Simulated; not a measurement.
An input meant for [MoO4]2- (MoO4²⁻) (charge -2, singlet; atoms displaced at random, 0.03 Å in each coordinate).

```yaml
crystal:
  periodic: [false, false, false]
  atoms:
    - {symbol: Mo, position_ang: [-0.030152, -0.007850, 0.024750]}
    - {symbol: O, position_ang: [0.010529, -0.024597, 1.803554]}
    - {symbol: O, position_ang: [1.645033, -0.020824, -0.605261]}
    - {symbol: O, position_ang: [-0.817662, 1.471778, -0.546165]}
    - {symbol: O, position_ang: [-0.832844, -1.450169, -0.605132]}
basis:
  gaussian: {orbitals: cc-pVTZ-DK}
total_charge: -2
magnetization: {spin_polarized: true, initial_magnetization: 0}
hamiltonian: {xc: {name: HF}}
correlation: {method: mp2}
smearing: {width: 0.1}
output: {forces: true}
```

```sh
$ dft run in.yaml --threads 4 --pin off --events-out ev --progress --plain --max-ram 3916MiB
```

Output, abridged:

```
Error: YAML parse error: error: line 15 column 1: unknown field `smearing`, expected one of crystal, accuracy, basis, kpoints, hamiltonian, magnetization, projection, total_charge, correlation, batch, efield, external_charges, scf, relax, neb, saddle, md, ramp, phonons, dielectric, real_time, elastic, magnetic_configurations, gw, evaluate, workflow, output, checkpoint, execution
13 | hamiltonian: {xc: {name: HF}}
14 | correlation: {method: mp2}
15 | smearing: {width: 0.1}
16 | output: {forces: true}
```

Something in this input is off. What?

The input holds a key that doesn't belong there. The input was rejected before any iteration.

The calculation behind this (5 atoms in its input) lasted 0.05 s of wall time on 4 threads of Arm Neoverse V1. The host was shared, and the program was a development build.
